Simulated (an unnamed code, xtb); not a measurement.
PBE against PBE0 for Si(Me)3(Vi), multiplicity 1. Each level is taken at its own relaxed geometries (xtb for GFN2-xTB; the unnamed code for the rest; where no basis is named, def2-SVP; DFT functionals carry a dispersion term only where D3 is named).

The structure compared is the lowest at PBE0 among those that both levels reach and that pass the checks made (modes over 15 cm⁻¹, clear bonding, no singlet with degenerate open orbitals and, where defined, T1 under 0.022 for singlets or 0.03 for open shells and <S²> within 0.1 of the pure value). Its geometry at PBE0:

```xyz
18

C      0.7542     2.0653    -1.3670
C      0.1221     1.6227    -0.2733
Si    -0.1145    -0.1853     0.1891
C     -1.9611    -0.5458     0.3189
C      0.6951    -0.4981     1.8635
C      0.6681    -1.2869    -1.1226
H      0.8644     3.1334    -1.5894
H      1.1959     1.3794    -2.0994
H     -0.2906     2.3819     0.4079
H     -2.1400    -1.5916     0.6170
H     -2.4673    -0.3756    -0.6443
H     -2.4406     0.1029     1.0694
H      0.2629     0.1518     2.6411
H      0.5522    -1.5431     2.1829
H      1.7777    -0.2998     1.8238
H      0.2093    -1.1253    -2.1110
H      1.7496    -1.0992    -1.2141
H      0.5347    -2.3492    -0.8625
```
Charge 0, spin multiplicity 1.

| quantity | GFN2-xTB | PBE | PBE0 | PBE − PBE0 |
|---|---|---|---|---|
| CC(C)(C)C=[SiH2] (Cs) above C=C[Si](C)(C)C (Cs) (kcal/mol) | -6.6 | 38.8 | 40.8 | -2.1 |
| mean C–C bond (Å) | 1.324 | 1.349 | 1.338 | +0.010 |
| mean C–H bond (Å) | 1.085 | 1.109 | 1.101 | +0.008 |
| mean C–Si bond (Å) | 1.905 | 1.895 | 1.884 | +0.011 |
| highest mode (cm⁻¹) | 3104 | 3131 | 3227 | -96 |
| harmonic zero-point energy (kcal/mol) | 95.41 | 93.18 | 96.14 | -2.96 |

Energy differences are electronic, without zero-point terms. The ab initio and DFT runs are restricted. PBE started from a stationary point reached with GFN2-xTB; PBE0 started from a stationary point reached with GFN2-xTB. Only some starts were tried; other isomers or loose complexes may lie lower. Modes are matched by rank, not by symmetry. 

PBE0 is itself an approximate functional, so these are differences between two approximations. Differences are taken before rounding.
Bonds are judged by distance (1.2 times the sum of covalent radii, 1.32 for bridging hydrogen, 1.5 where pieces are held stiffly; atoms across a flat four-ring of two O, N, S or halogen bridges, and doubly bridged s-block atoms, are not joined).
